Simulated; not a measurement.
A set of 12 reactions (group exchange), with CCSD(T)/CBS values in kJ/mol:

```tsv
reaction	ΔE
`N[SiH](N)[Ga]([F])[Cl]` + GeH₄ → `[F][Ga]([Cl])[GeH3]` + `N[SiH2]N`	-19.2
`OB(Br)Br` + BH₃ → `BB(O)Br` + HBr	73.1
`O[SiH2][SiH](O)S` + SiH₄ → `O[SiH]([SiH3])S` + `O[SiH3]`	-0.7
`C/C=C/S` + `[SiH3]C1C=N1` → `C[SiH2]C1C=N1` + `C=CS`	-34.9
`[GeH3][SiH2][GeH3]` + `NCSS` → `NC[SiH2][GeH3]` + `S[S][GeH3]`	-22.9
`C[O][SnH]([Cl])[O]C` + BH₃ → `[BH2][SnH]([Cl])[O]C` + CH₃OH	28.0
`NC[CH2][GeH3]` + `C=C[SiH](O)O` → `O[SiH](O)/C=[CH]\[GeH3]` + `CCN`	3.8
`[CH3][GeH2][C]#N` + `[BH2][GaH][O]CC` → `[BH2][GaH][GeH2][CH3]` + `CCOC#N`	133.0
`C=CCS[SiH3]` + `[Cl][GaH2]` → `C=C[CH2][GaH][Cl]` + `[SiH3]S`	-46.9
`BS[SiH2][SiH2][SiH3]` + `[SiH3][SiH2][SiH2][GeH3]` → `[SiH3][SiH2][SiH2][GeH2][SiH2][SiH3]` + `BS[SiH3]`	-21.4
`COB(N)F` + `O=CO` → `CC(=O)O` + `NB(O)F`	-79.1
`S[SiH2][SnH3]` + `C[SiH](F)F` → `C[Si](F)(F)[SnH3]` + `[SiH3]S`	17.7
```

Gas-phase electronic energies from the program, PBE0-D4/def2-TZVP geometries. CBS: MP2 limit from def2 TZ/QZ plus the TZ coupled-cluster correction, frozen cores. This one scheme is used for every species. Double bonds are as drawn, so ΔE can hold a change between cis and trans. DFT in def2-TZVPP. B3LYP here is the variant with VWN-RPA as its local correlation; programs differ in this. def2 core potentials past Kr. For Br, Ga, Ge, Sn outer-core shells are correlated without core-valence functions, which leaves a few kJ/mol of doubt a bond. Scalar relativity is left out up to krypton. One conformer a species, not always the lowest.

Question: Give the mean, mean absolute and largest difference (level minus CCSD(T)/CBS, kJ/mol) for: PBE-D4, r2SCAN-D4, PBE0-D4, B3LYP-D4, PBE0, B3LYP, HF/def2-TZVPP, SCS-MP2/def2-TZVPP, HF/def2-QZVPP, MP2/def2-QZVPP, SCS-MP2/def2-QZVPP, HF/CBS(def2), MP2/CBS(def2), CCSD/CBS(def2). (Estimate.)

Answer: Computed: 
```json
{"level": "PBE-D4", "mean": "-2.3", "mean absolute": "9.9", "largest": "-38.5"}
{"level": "r2SCAN-D4", "mean": "-1.5", "mean absolute": "5.2", "largest": "-24.4"}
{"level": "PBE0-D4", "mean": "-2.6", "mean absolute": "7.1", "largest": "-31.7"}
{"level": "B3LYP-D4", "mean": "-0.7", "mean absolute": "5.3", "largest": "-17.9"}
{"level": "PBE0", "mean": "-3.0", "mean absolute": "7.0", "largest": "-31.5"}
{"level": "B3LYP", "mean": "-1.5", "mean absolute": "5.1", "largest": "-17.8"}
{"level": "HF/def2-TZVPP", "mean": "0.7", "mean absolute": "4.8", "largest": "-12.2"}
{"level": "SCS-MP2/def2-TZVPP", "mean": "1.8", "mean absolute": "4.0", "largest": "13.1"}
{"level": "HF/def2-QZVPP", "mean": "1.0", "mean absolute": "5.3", "largest": "-13.0"}
{"level": "MP2/def2-QZVPP", "mean": "0.9", "mean absolute": "3.3", "largest": "11.2"}
{"level": "SCS-MP2/def2-QZVPP", "mean": "2.0", "mean absolute": "3.8", "largest": "13.1"}
{"level": "HF/CBS(def2)", "mean": "1.0", "mean absolute": "5.4", "largest": "-13.1"}
{"level": "MP2/CBS(def2)", "mean": "0.8", "mean absolute": "3.5", "largest": "11.7"}
{"level": "CCSD/CBS(def2)", "mean": "-0.5", "mean absolute": "1.0", "largest": "-2.7"}
```

The largest T1 diagnostic in the set is 0.016, for `O=CO` (customary mark 0.02).

CCSD(T)/CBS is a level of theory with its own doubt, and the functionals carry their triple-zeta basis error, so these figures describe this set and don't rank the functionals.

Wall times of runs on species here (2 to 20 atoms): PBE-D4/def2-TZVPP single point (46 runs), 0.5 to 10 s each on 2 to 8 threads, plus one NVIDIA H100 GPU for 5 of the runs; B3LYP-D4/def2-TZVPP single point (46 runs), 0.55 to 17 s each on 2 to 8 threads, plus one NVIDIA H100 GPU for 5 of the runs; r2SCAN-D4/def2-TZVPP single point (46 runs), 0.9 to 14 s each on 2 to 8 threads, plus one NVIDIA H100 GPU for 5 of the runs; MP2/def2-QZVPP single point (36 runs), 3.3 to 55 s each on 2 to 8 threads, plus one NVIDIA H100 GPU for 7 of the runs; PBE0-D4/def2-TZVP relaxation (46 runs), 2 s to 6.3 min each on 2 to 8 threads, plus one NVIDIA H100 GPU for 8 of the runs; PBE0-D4/def2-TZVP vibrational analysis (36 runs), 3.5 s to 5.1 min each on 2 to 8 threads, plus one NVIDIA H100 GPU for 2 of the runs. They ran on various AMD EPYC, Arm Neoverse and Intel Xeon processors (where recorded). Some hosts and some GPUs were shared with other jobs. The program was a development build.
